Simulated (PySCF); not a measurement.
Vertical excitations of a molecule C3H2F2O2 from TDDFT-PBE0/def2-SVPD (PySCF), as energy in eV (oscillator strength): 7.15 (0.022), 7.50 (0.000), 7.66 (0.472), 7.94 (0.009), 8.68 (0.000), 8.92 (0.000), 9.10 (0.018), 9.19 (0.046), 9.41 (0.021), 9.78 (0.000). Lowest triplet (TDA): 4.67 eV. Geometry: TPSSh-D3(BJ)/def2-SVP. One conformer was computed; it need not be the lowest.

**Question.** Identify the compound among the candidates.
A) FC1(F)OC=CO1
B) C=C1OC(F)(F)O1
C) O=C1COC1(F)F
D) FC1=C(F)OCO1

**Answer.** B, C=C1OC(F)(F)O1
